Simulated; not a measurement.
The numbers below are computed, except where a source is named.
The carbon ion C2+, configuration 1s1 2s2 3d1 (not the ground configuration). Level of theory: non-relativistic Kohn-Sham, exchange-only B88, spin-polarised, spherical densities, point nucleus; open shells are filled with parallel spins first (a radial shooting solver on a logarithmic mesh with Libxc functionals).

X-ray form factor f0, the Fourier transform of the density (f0(0) = 4):

sin(theta)/lambda (1/angstrom),f0 (electrons)
0.05,3.747
0.1,3.191
0.15,2.645
0.2,2.216
0.25,1.876
0.3,1.592
0.4,1.163
0.5,0.908
0.6,0.779
0.8,0.680
1,0.613
1.25,0.509
1.5,0.402
2,0.236

Timing: the calculation behind this took 0.06 s on one thread (processor not recorded).
